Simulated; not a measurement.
Ba V, 52 electrons, occupied as [Kr] 4d10 5s2 5p4. Method: Dirac Kohn-Sham, BLYP, spin-unpolarised, spherical densities, finite nucleus; open shells fill j = l - 1/2 first; Fermi nuclear charge, rms radius 4.8378 fm; computed with a radial shooting solver on a logarithmic mesh with Libxc functionals.

Normalised radial functions P(r) = r R(r) (large component), r in bohr:

```
   r/bohr * 4d5/2 (the largest magnitude, 1.24, reaches the edge; | marks zero)
 0.002716                             *
 0.003594                             *
 0.004755                             *
 0.006291                             *
 0.008258                             *
  0.01093                             *
  0.01446                             *
  0.01913                             *
  0.02531                             |*
  0.03322                             |*
  0.04395                             | *
  0.05816                             |   *
  0.07695                             |      *
    0.101                             |         *
   0.1336                             |             *
   0.1768                             |              *
    0.234                             |           *
   0.3096                             | *
   0.4063                  *          |
   0.5376      *                      |
   0.7113  *                          |
   0.9412       *                     |
    1.245                *            |
    1.635                       *     |
    2.163                           * |
    2.862                             *
    3.786                             *
     5.01                             *
```

4d5/2: eigenvalue -127.53 eV, 1 radial node at r = 0.326 bohr, <r> = 0.802 bohr, 90 % of the charge inside 1.21 bohr.

Timing: the run behind this needed 0.2 s (wall time) on one thread of Arm Neoverse N1. The host was shared with other jobs, which can slow a run.
